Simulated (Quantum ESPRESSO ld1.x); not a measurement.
Problem. The aim is neutral curium in [Rn] 5f7 6d1 7s2. This ld1.x (Quantum ESPRESSO 7.5) run was made with `OMP_NUM_THREADS=1 ld1.x < ld1.in > ld1.out`. Can the result be used? Name any fault.

```
 &input
    zed=96.0,
    iswitch=1,
    rel=1,
    lsd=1,
    dft='PZ',
    config='[Rn] 5f7 6d1 7s2',
    verbosity='high',
    dx=0.06,
    prefix='ld1',
    max_out_wfc=37,
    file_charge='ld1.rho',
 /
```

Output (excerpt):

```
     Program LD1 v.7.5 starts

     --------------------------- All-electron run ----------------------------

     scalar relativistic calculation

     atomic number is 96.00
     dft =PZ   lsd =1 sic =0 latt =0  beta=0.20 tr2=1.0E-14
     Exchange-correlation= PZ
                           (   1   1   0   0   0   0   0)
     mesh = 287 r(mesh) =  99.05268 a.u. xmin = -8.00 dx = 0.06000
     1 Ry =  13.60569312 eV, c = 137.03599908

     n l     nl                  e(Ry)          e(Ha)          e(eV)
     1 0     1S 1( 1.00)   -9473.298116071   -4736.649058036-128890.7870299
     2 0     2S 1( 1.00)   -1800.925656163    -900.462828082 -24502.8418151
     2 1     2P 1( 3.00)   -1471.409901549    -735.704950774 -20019.5515786
     3 0     3S 1( 1.00)    -461.082744272    -230.541372136  -6273.3503229
     3 1     3P 1( 3.00)    -370.635789819    -185.317894910  -5042.7568167
     4 0     4S 1( 1.00)    -120.526913140     -60.263456570  -1639.8521932
     4 1     4P 1( 3.00)     -91.055223474     -45.527611737  -1238.8694278
     3 2     3D 1( 5.00)    -297.647135869    -148.823567934  -4049.6955896
     5 0     5S 1( 1.00)     -27.566637063     -13.783318532   -375.0632043
     5 1     5P 1( 3.00)     -18.250092208      -9.125046104   -248.3051540
     4 2     4D 1( 5.00)     -63.324751196     -31.662375598   -861.5771319
     6 0     6S 1( 1.00)      -4.225536609      -2.112768304    -57.4913544
     5 2     5D 1( 5.00)      -8.978326412      -4.489163206   -122.1563539
     4 3     4F 1( 7.00)     -34.567295326     -17.283647663   -470.3120123
     6 1     6P 1( 3.00)      -1.987011046      -0.993505523    -27.0346625
     5 3     5F 1( 7.00)      -0.597771708      -0.298885854     -8.1330984
     6 2     6D 1( 1.00)      -0.188986012      -0.094493006     -2.5712857
     7 0     7S 1( 1.00)      -0.363932018      -0.181966009     -4.9515474
     1 0     1S 2( 1.00)   -9473.298227777   -4736.649113889-128890.7885497
     2 0     2S 2( 1.00)   -1800.921290790    -900.460645395 -24502.7824212
     2 1     2P 2( 3.00)   -1471.405855598    -735.702927799 -20019.4965306
     3 0     3S 2( 1.00)    -461.024071373    -230.512035686  -6272.5520374
     3 1     3P 2( 3.00)    -370.574707744    -185.287353872  -5041.9257527
     4 0     4S 2( 1.00)    -120.482868369     -60.241434184  -1639.2529336
     4 1     4P 2( 3.00)     -91.014400383     -45.507200191  -1238.3140014
     3 2     3D 2( 5.00)    -297.597273179    -148.798636589  -4049.0171731
     5 0     5S 2( 1.00)     -27.375831078     -13.687915539   -372.4671566
     5 1     5P 2( 3.00)     -18.012271360      -9.006135680   -245.0694366
     4 2     4D 2( 5.00)     -63.279857387     -31.639928693   -860.9663205
     6 0     6S 2( 1.00)      -3.961241223      -1.980620612    -53.8954325
     5 2     5D 2( 5.00)      -8.701009650      -4.350504825   -118.3832672
     4 3     4F 2( 7.00)     -34.504962343     -17.252481172   -469.4639289
     6 1     6P 2( 3.00)      -1.783214513      -0.891607257    -24.2618694
     5 3     5F 2( 0.00)      -0.325407932      -0.162703966     -4.4274005
     6 2     6D 2( 0.00)      -0.107990420      -0.053995210     -1.4692845
     7 0     7S 2( 1.00)      -0.313028163      -0.156514081     -4.2589651

     final scf error:  4.9E-15 reached in  29 iterations

     Etot =  -62421.436622 Ry,  -31210.718311 Ha, -849286.910969 eV
     Total magnetization:    8.00 Bohr mag.

     Ekin =   74966.934584 Ry,   37483.467292 Ha, 1019977.106316 eV
     Encl = -159465.226752 Ry,  -79732.613376 Ha,-2169634.938975 eV
     Eh   =   23067.240613 Ry,   11533.620307 Ha,  313845.796976 eV
     Exc  =    -990.385066 Ry,    -495.192533 Ha,  -13474.875285 eV
```

Solution. No (inaccurate). The line at issue: dx=0.06. The radial step is too large to integrate the orbitals; the run ends without a warning, but the energy is off by -0.07958 hartree against the default mesh. The sound input gives -31210.639 hartree.

Timing: of two timed runs behind this, the shorter took 0.63 s of wall time and the longer 1.2 s, on one thread of Intel Xeon at 2.6 GHz. The hosts were shared, so the times are rough.
